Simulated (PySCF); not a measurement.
Isomers of C5H4FN. Theory: PBE0-D3(BJ)/def2-SVP geometry optimisation, gas phase (PySCF 2.14.0). Energies are electronic, without zero-point or thermal terms, for one conformer each. No frequencies were run at this level. Point groups hold within 0.08 Å.

Problem. Rank from lowest to highest electronic energy at this level (kcal/mol).
A. `N#C[C@H]1CC=C1F`
B. `Fc1cccnc1` (3-fluoropyridine)

Solution. B (0.0), A (45.1).

As drawn, the lower has an aromatic ring, which the higher lacks; the higher has a four-membered ring, a C≡N group and a C=C bond outside aromatic rings, which the lower lacks.

```json
{"SMILES": "Fc1cccnc1", "E (Eh)": "-346.88810", "E rel (kcal/mol)": "0.0", "dipole (D)": "1.98", "point group": "Cs", "A, B, C (MHz)": "5869, 2644, 1823"}
{"SMILES": "N#C[C@H]1CC=C1F", "E (Eh)": "-346.81619", "E rel (kcal/mol)": "45.1", "dipole (D)": "4.03", "point group": "C1", "A, B, C (MHz)": "4305, 2327, 1643"}
```

Of two timed runs behind this (PBE0-D3(BJ)/def2-SVP geometry optimisation; inputs of 11 atoms), the shorter took 37 s of wall time and the longer 46 s, on one thread (processor not recorded).
